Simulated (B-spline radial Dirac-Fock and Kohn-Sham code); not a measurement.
These are calculated numbers from a radial finite-basis atomic code; the model is Dirac-Fock ΔSCF + Breit + QED. Electron correlation is not included.

**Question.** Identify the element and charge state from the binding energies below (tabulated ground configuration; the least bound level is included).

| level | binding energy (eV) |
| --- | --- |
| 2s | 15513.6 |
| 2p1/2 | 14938.6 |
| 2p3/2 | 13416.2 |
| 3p1/2 | 5201.4 |
| 3p3/2 | 4848.6 |
| 3d3/2 | 4450.0 |
| 3d5/2 | 4374.0 |

**Answer.** Os⁴⁸⁺: Z = 76 with 28 electrons, [Ar] 3d10.

**Question.** An atom or ion in its tabulated ground configuration has these computed binding energies (the last is its least bound level). Which is it?

```csv
level,binding energy (eV)
M1,8385.6
M2,7983.3
M4,6189.9
M5,5961.2
N1,3440.9
N2,3255.6
"N6,7",2188.9
```

**Answer.** Bk⁴⁴⁺: Z = 97 with 53 electrons, [Kr] 4d10 4f7.
